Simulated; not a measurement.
Cost and result for the atomization energy of CH6BGeNO, SMILES `OC1N[B]1[GeH3]` (11 atoms, 11 bonds).

Z-matrix (Å, degrees):
```
C
N 1 1.445
B 1 1.565 2 53.2
O 1 1.395 2 118.3 3 113.9
H 1 1.087 2 116.2 3 -114.4
H 2 1.006 1 136.8 3 -178.6
Ge 3 2.037 1 155.3 2 173.2
H 4 0.960 1 109.4 2 -72.4
H 7 1.538 3 112.5 1 -173.2
H 7 1.538 3 110.3 1 65.6
H 7 1.539 3 109.9 1 -52.8
```

The species carries charge 0 and has multiplicity 1. Correlated methods include outer-core shells of Ge, which these sets cover unevenly. Scalar relativity is left out up to krypton. The geometry is a stationary point of PBE0-D4/def2-TZVP. It is one conformer, not always the lowest. Program: an electronic-structure code. All runs use 4 threads of an Arm Neoverse V2 on a shared host. Times are those of one run each, without the atoms' runs, and a repeat can differ threefold. Electronic energies, without spin–orbit coupling; frozen cores. CCSD(T)/CBS adds CCSD(T) − MP2 in def2-TZVPP to the MP2 limit, and its time is that of the two runs behind it. T1 = 0.013. With those shells the extrapolation isn't a true limit. B3LYP takes the VWN-RPA correlation (the form of Gaussian; ORCA's B3LYP/G).

CCSD(T)/CBS is a level of theory with its own doubt, some kJ/mol a heavy atom from the limit and from the frozen cores, so smaller differences don't rank the functionals.

```tsv
level	functions	wall time
PBE-D4/def2-TZVPP (with forces)	256	2.4 s
PBE0-D4/def2-TZVPP	256	2.8 s
r2SCAN-D4/def2-TZVPP (with forces)	256	4.4 s
B3LYP-D4/def2-TZVPP (with forces)	256	4.4 s
B2PLYP/def2-TZVPP	256	5.5 s
ωB97X-V/def2-TZVPP	256	7.5 s
ωB97M-V/def2-TZVPP (with forces)	256	11 s
MP2/def2-QZVPP	497	23 s
CCSD(T)/def2-TZVPP	256	3.7 min
CCSD(T)/CBS(def2)	–	4.1 min
```

(1) What atomization energy does each give, and how far from CCSD(T)/CBS? (Estimate.)

Answers

(1) The calculation gave: 
| level | atomization (kcal/mol) | difference from CCSD(T)/CBS | per bond |
| --- | --- | --- | --- |
| PBE-D4/def2-TZVPP (with forces) | 938.9 | 26.8 | 2.4 |
| PBE0-D4/def2-TZVPP | 917.2 | 5.1 | 0.5 |
| r2SCAN-D4/def2-TZVPP (with forces) | 917.5 | 5.4 | 0.5 |
| B3LYP-D4/def2-TZVPP (with forces) | 913.0 | 0.9 | 0.1 |
| B2PLYP/def2-TZVPP | 902.9 | -9.2 | -0.8 |
| ωB97X-V/def2-TZVPP | 918.9 | 6.8 | 0.6 |
| ωB97M-V/def2-TZVPP (with forces) | 915.6 | 3.5 | 0.3 |
| MP2/def2-QZVPP | 918.0 | 5.9 | 0.5 |
| CCSD(T)/def2-TZVPP | 887.6 | -24.5 | -2.2 |
| CCSD(T)/CBS(def2) | 912.1 | 0.0 | 0.0 |

The D4 term adds +7.6 kcal/mol with B3LYP and +4.0 kcal/mol with PBE0; it sums over pairs of atoms, weighted by their polarisabilities, and B3LYP, whose exchange is more repulsive, gets the larger term. From PBE to PBE0 (25 % exact exchange), in def2-TZVPP and without D4, the atomization energy moves by −21.0 kcal/mol: exact exchange takes away binding that semilocal exchange gives to molecules. In def2-TZVPP, CCSD(T) changes the Hartree–Fock value by +260.7 kcal/mol (the triples alone add +16.5 kcal/mol) and MP2 changes it by +276.8 kcal/mol; breaking electron pairs costs correlation energy, which Hartree–Fock lacks.

For some Ge, Se and Sn compounds the MP2-based and the directly extrapolated limit differ by 10 to 25 kJ/mol.
